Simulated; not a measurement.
Values are calculated unless marked as measured or tabulated.
Fr24+, 63 electrons, occupied as [Kr] 4d10 4f14 5s2 5p1.

Level of theory: Dirac Kohn-Sham, exchange-only PBE, spin-unpolarised, spherical densities, finite nucleus; open shells fill j = l - 1/2 first; Fermi nuclear charge, rms radius 5.6951 fm (a radial shooting solver on a logarithmic mesh with Libxc functionals).

Energy parts (eV):
total: -655326.37
kinetic: 781300.11
electron-nucleus: -1634381.46
Hartree: 208798.45
exchange: -11043.48

Orbitals (lengths in bohr, moments of r in powers of bohr; <r^-3> diverges for s and p1/2; r(90%) holds 90 % of the orbital's charge):
orbital  occ.  eigenvalue (eV)  r(90%)      <r^2>       <r^4>  <r^-3>  small-component weight
1s1/2       2        -101723.2  0.0273  0.0003058   2.627e-07       -                1.12e-01
2s1/2       2        -19090.38  0.0969   0.004543  0.00003660       -                2.61e-02
2p1/2       2        -18411.55  0.0843   0.003162  0.00002123       -                2.62e-02
2p3/2       4        -15500.71  0.0969   0.004334  0.00003687   28900                2.26e-02
3s1/2       2        -5152.768   0.235    0.02934    0.001305       -                8.89e-03
3p1/2       2        -4842.166   0.227    0.02648    0.001116       -                8.85e-03
3p3/2       4        -4180.184   0.251    0.03267    0.001670    7013                7.80e-03
3d3/2       4        -3674.449   0.225    0.02467    0.001072    1242                7.69e-03
3d5/2       6        -3536.181   0.232    0.02634    0.001206   985.1                7.42e-03
4s1/2       2        -1681.342   0.498     0.1368     0.02679       -                3.18e-03
4p1/2       2        -1542.962   0.503     0.1371     0.02752       -                3.09e-03
4p3/2       4        -1372.949   0.550     0.1649     0.03952    1820                2.69e-03
4d3/2       4        -1148.227   0.561     0.1655     0.04200   299.9                2.50e-03
4d5/2       6        -1116.134   0.576     0.1743     0.04642   232.6                2.40e-03
4f5/2       6        -821.7934   0.588     0.1687     0.04964   56.10                2.08e-03
4f7/2       8        -813.6457   0.595     0.1728     0.05193   52.97                2.04e-03
5s1/2       2        -748.7097   0.965     0.5318      0.3847       -                1.16e-03
5p1/2       1        -692.4480   0.998     0.5637      0.4358       -                1.10e-03
5p3/2       0        -643.7089    1.07     0.6497      0.5757   537.3                9.97e-04

The highest occupied level is 5p1/2 at -692.45 eV. The density falls to 0.001 e/bohr^3 at r = 1.51 bohr.

Time and hardware: the calculation behind this needed 0.14 s on one thread (processor not recorded).
